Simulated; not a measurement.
Cost and result for the atomization energy of C2H7BOSi, SMILES `C=C(O)B[SiH3]` (12 atoms, 11 bonds).

Z-matrix (Å, degrees):
```
Si
B 1 2.018
H 1 1.489 2 110.7
H 1 1.489 2 110.7 3 -120.1
H 1 1.497 2 112.6 3 119.9
C 2 1.535 1 123.6 3 -119.8
H 2 1.195 1 119.1 3 60.2
O 6 1.363 2 122.3 1 -0.1
C 6 1.346 2 119.5 1 179.8
H 8 0.963 6 108.8 2 -0.0
H 9 1.080 6 119.4 2 0.1
H 9 1.086 6 122.0 2 -179.9
```

Total charge 0; spin multiplicity 1. The geometry is a stationary point of PBE0-D4/def2-TZVP. It is one conformer, not always the lowest. Program: an electronic-structure code. All runs use 4 threads of an Arm Neoverse V1 on a shared host. Times are those of one run each, without the atoms' runs, and a repeat can differ threefold. Electronic energies, without spin–orbit coupling; frozen cores. CCSD(T)/CBS adds CCSD(T) − MP2 in def2-TZVPP to the MP2 limit, and its time is that of the two runs behind it. T1 = 0.014; the RHF reference is unstable towards UHF. B3LYP takes the VWN-RPA correlation (the form of Gaussian; ORCA's B3LYP/G).

CCSD(T)/CBS is a level of theory with its own doubt, some kJ/mol a heavy atom from the limit and from the frozen cores, so smaller differences don't rank the functionals.

```json
{"level": "PBE-D4/def2-TZVPP (with forces)", "functions": "264", "wall time": "2.8 s", "atomization (kJ/mol)": "4486.9", "difference from CCSD(T)/CBS": "98.7", "per bond": "9.0"}
{"level": "PBE0-D4/def2-TZVPP", "functions": "264", "wall time": "2.8 s", "atomization (kJ/mol)": "4411.2", "difference from CCSD(T)/CBS": "23.0", "per bond": "2.1"}
{"level": "B3LYP-D4/def2-TZVPP (with forces)", "functions": "264", "wall time": "4.5 s", "atomization (kJ/mol)": "4409.8", "difference from CCSD(T)/CBS": "21.6", "per bond": "2.0"}
{"level": "r2SCAN-D4/def2-TZVPP (with forces)", "functions": "264", "wall time": "4.7 s", "atomization (kJ/mol)": "4422.8", "difference from CCSD(T)/CBS": "34.6", "per bond": "3.1"}
{"level": "B2PLYP/def2-TZVPP", "functions": "264", "wall time": "6 s", "atomization (kJ/mol)": "4355.5", "difference from CCSD(T)/CBS": "-32.7", "per bond": "-3.0"}
{"level": "ωB97X-V/def2-TZVPP", "functions": "264", "wall time": "7.5 s", "atomization (kJ/mol)": "4408.0", "difference from CCSD(T)/CBS": "19.8", "per bond": "1.8"}
{"level": "ωB97M-V/def2-TZVPP (with forces)", "functions": "264", "wall time": "11 s", "atomization (kJ/mol)": "4408.9", "difference from CCSD(T)/CBS": "20.7", "per bond": "1.9"}
{"level": "MP2/def2-QZVPP", "functions": "508", "wall time": "25 s", "atomization (kJ/mol)": "4399.3", "difference from CCSD(T)/CBS": "11.1", "per bond": "1.0"}
{"level": "CCSD(T)/def2-TZVPP", "functions": "264", "wall time": "2.4 min", "atomization (kJ/mol)": "4282.0", "difference from CCSD(T)/CBS": "-106.2", "per bond": "-9.7"}
{"level": "CCSD(T)/CBS(def2)", "functions": "–", "wall time": "2.8 min", "atomization (kJ/mol)": "4388.2", "difference from CCSD(T)/CBS": "0.0", "per bond": "0.0"}
```

From PBE to PBE0 (25 % exact exchange), in def2-TZVPP and without D4, the atomization energy moves by −72.1 kJ/mol: exact exchange takes away binding that semilocal exchange gives to molecules. In def2-TZVPP, CCSD(T) changes the Hartree–Fock value by +1028.0 kJ/mol (the triples alone add +64.7 kJ/mol) and MP2 changes it by +1082.5 kJ/mol; breaking electron pairs costs correlation energy, which Hartree–Fock lacks. The D4 term adds +37.0 kJ/mol with B3LYP and +19.4 kJ/mol with PBE0; it sums over pairs of atoms, weighted by their polarisabilities, and B3LYP, whose exchange is more repulsive, gets the larger term.
